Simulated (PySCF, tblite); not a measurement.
Isomers of C4H11NSi2. Computed with GFN2-xTB (tblite): harmonic, unscaled wavenumbers at the GFN2-xTB geometry, gas phase. Errors from tens to a few hundred cm⁻¹ against measured bands are possible. Modes of hydrogen on silicon can be 10 to 20 % off. One conformer each.

Electronic energies: PBE0/pcSseg-1 single points on the GFN2-xTB geometries (PySCF, gas phase).

```
                     SMILES  electronic energy, lowest = 0 (kcal/mol)
       CC[Si@H]([SiH3])CC#N                                       0.0
   N#CC[C@H]([SiH3])C[SiH3]                                      15.9
       C#C[SiH2][Si@H](C)NC                                      21.6
[H]/N=C/C(C)=C\[SiH2][SiH3]                                      24.2
 C[C@H](C#N)C([SiH3])[SiH3]                                      13.9
```

**Question.** How do GFN2-xTB zero-point energies change the relative energies?

**Answer.** 
```json
{"SMILES": "CC[Si@H]([SiH3])CC#N", "ZPE (kcal/mol)": "83.2", "of it from modes above 1550 cm⁻¹": "46.0", "electronic (kcal/mol)": "0.0", "with ZPE, lowest = 0 (kcal/mol)": "0.0", "lowest mode (cm⁻¹)": "18", "rings": "0"}
{"SMILES": "C[C@H](C#N)C([SiH3])[SiH3]", "ZPE (kcal/mol)": "80.9", "of it from modes above 1550 cm⁻¹": "44.2", "electronic (kcal/mol)": "13.9", "with ZPE, lowest = 0 (kcal/mol)": "11.6", "lowest mode (cm⁻¹)": "54", "rings": "0"}
{"SMILES": "N#CC[C@H]([SiH3])C[SiH3]", "ZPE (kcal/mol)": "80.9", "of it from modes above 1550 cm⁻¹": "43.9", "electronic (kcal/mol)": "15.9", "with ZPE, lowest = 0 (kcal/mol)": "13.5", "lowest mode (cm⁻¹)": "53", "rings": "0"}
{"SMILES": "C#C[SiH2][Si@H](C)NC", "ZPE (kcal/mol)": "83.5", "of it from modes above 1550 cm⁻¹": "47.8", "electronic (kcal/mol)": "21.6", "with ZPE, lowest = 0 (kcal/mol)": "21.9", "lowest mode (cm⁻¹)": "2i", "rings": "0"}
{"SMILES": "[H]/N=C/C(C)=C\\[SiH2][SiH3]", "ZPE (kcal/mol)": "81.6", "of it from modes above 1550 cm⁻¹": "46.6", "electronic (kcal/mol)": "24.2", "with ZPE, lowest = 0 (kcal/mol)": "22.5", "lowest mode (cm⁻¹)": "25", "rings": "0"}
```

The zero-point energies span 2.6 kcal/mol, from `N#CC[C@H]([SiH3])C[SiH3]` to `C#C[SiH2][Si@H](C)NC`. Slightly imaginary modes are left out of the zero-point energy: `C#C[SiH2][Si@H](C)NC` 1.8i cm⁻¹. The order is unchanged.

**Question.** And how do the electronic energies of GFN2-xTB itself compare?

**Answer.** `CC[Si@H]([SiH3])CC#N` 8.6; `C[C@H](C#N)C([SiH3])[SiH3]` 0.0; `N#CC[C@H]([SiH3])C[SiH3]` 0.9; `C#C[SiH2][Si@H](C)NC` 23.5; `[H]/N=C/C(C)=C\[SiH2][SiH3]` 18.5 kcal/mol, lowest = 0. Against the energies above, taken from the same isomer `CC[Si@H]([SiH3])CC#N`, the largest difference is 23.6 kcal/mol.

**Question.** What do entropy and thermal enthalpy add at 298.15 K and 1 bar (rigid rotor, harmonic oscillator, one conformer each)?

**Answer.** 
| SMILES | point group | symmetry number | S (cal/(mol K)) | H − H(0) (kcal/mol) | ZPE + H − H(0) − TS (kcal/mol) |
| --- | --- | --- | --- | --- | --- |
| C[C@H](C#N)C([SiH3])[SiH3] | C1 | 1 | 100.9 | 7.46 | 58.3 |
| N#CC[C@H]([SiH3])C[SiH3] | C1 | 1 | 101.7 | 7.35 | 57.9 |
| [H]/N=C/C(C)=C\[SiH2][SiH3] | C1 | 1 | 104.8 | 7.66 | 58.0 |

Not tabulated: `CC[Si@H]([SiH3])CC#N` (lowest mode only 18 cm⁻¹); `C#C[SiH2][Si@H](C)NC` (lowest mode only 2i cm⁻¹).

Wall times with 18 atoms in the input: PBE0/pcSseg-1 NMR shielding in PySCF (5 runs), 31 to 57 s each. They ran on one thread of various Arm Neoverse and Intel Xeon processors. The times give a sense of scale. The hosts were shared, so the times are rough.
